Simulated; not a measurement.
Reactions of `CCC[TeH]`.

Program: an electronic-structure code. Geometries: PBE0-D4/def2-TZVP. ΔE: electronic, gas phase. CCSD(T)/CBS is the MP2 limit (def2-TZVPP, def2-QZVPP) plus CCSD(T) − MP2 in def2-TZVPP, frozen cores. This one scheme is used for every species. Double bonds are as drawn, so ΔE can hold a change between cis and trans. Functionals use def2-TZVPP. Elements past krypton have def2 core potentials. For Ge, Te outer-core shells are correlated without core-valence functions, which leaves a few kJ/mol of doubt a bond. Scalar relativity is left out up to krypton. Each species was taken in one conformer, which may not be the lowest.

```
                                                reaction  CCSD(T)/CBS(def2) (kJ/mol)
        `CCC[TeH]` + fluoromethane → `FC[TeH]` + propane                           ?
 `CCC[TeH]` + `C/C(F)=C\F` → `C/C(F)=C(/C)F` + `CC[TeH]`                         -23
                 `CCC[TeH]` + `CSS` → `CCSS` + `CC[TeH]`                          -5
  `CCC[TeH]` + `[OH][GeH3]` → `[GeH3][O]C[TeH]` + ethane                          56
`CCC[TeH]` + `[CH3][AlH2]` → `[CH3][AlH][TeH]` + propane                        -166
                  `CCC[TeH]` + HCl → `ClC[TeH]` + ethane                          39
                    `CCC[TeH]` + CH₃NH₂ → `CCCNC` + H₂Te                           ?
                   `CCC[TeH]` + PH₃ → `P[TeH]` + propane                         -65
```

(1) Fill in the missing values. (An estimate is asked.)

Largest T1 diagnostic: 0.013, for PH₃.

## Answers

(1) The calculation gave: `CCC[TeH]` + fluoromethane → `FC[TeH]` + propane: +6.9 kJ/mol; `CCC[TeH]` + CH₃NH₂ → `CCCNC` + H₂Te: +30.9 kJ/mol.

Wall times of runs on species here (2 to 16 atoms): PBE0-D4/def2-TZVPP single point (21 runs), 0.2 to 4.5 s each; CCSD(T)/def2-QZVPP single point (7 runs), 0.95 s to 6.2 min each; MP2/def2-QZVPP single point (14 runs), 4.9 to 39 s each; PBE0-D4/def2-TZVP vibrational analysis (19 runs), 1.5 s to 3.1 min each. They ran on 2 to 4 threads of various Arm Neoverse and Intel Xeon processors (where recorded). Some hosts were shared with other jobs. The program was a development build.
